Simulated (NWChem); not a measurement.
|  | SMILES | formula | geometry optimised at |
|---|---|---|---|
| A | [Ca] | Ca | none |
| B | O[SiH]1C[SiH2]C1 | C2H8OSi2 | PBE0/def2-SVP |
| C | Fc1cncnc1 | C4H3FN2 | B3LYP/6-31G* (spherical d) |
| D | O=CC1=NC[SiH2]1 | C3H5NOSi | PBE0/def2-SVP |

Question: Rank by static isotropic polarisability, lowest first, as NWChem gives it at B3LYP/6-31+G*. Flexible species stand in one conformer each, which need not be the lowest.

Answer: C (56.0 bohr³), D (69.1 bohr³), B (74.2 bohr³), A (150.1 bohr³)
